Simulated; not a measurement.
The gradient vanishes at this geometry of germylsilane (point group C3v).

```xyz
8

Si    -1.2019     0.0752     0.0533
Ge     1.1779    -0.0738    -0.0521
H     -1.7368    -0.9081     1.0453
H     -1.6143     1.4513     0.4694
H     -1.7967    -0.2210    -1.2867
H      1.6193    -1.4945    -0.4789
H      1.7448     0.9370    -1.0779
H      1.8075     0.2337     1.3279
```
Charge 0, spin multiplicity 1.

**Question.** Is this stationary point a minimum or a saddle point for PBE-D3(BJ)/def2-TZVP, restricted? Give the evidence from the Hessian.

**Answer.** Minimum. Vibrational wavenumbers (cm⁻¹): 115, 345, 345, 346, 571, 571, 751, 851, 852, 852, 909, 909 (the lowest ones). The finite-difference Hessian keeps the D3 coordination weights fixed.
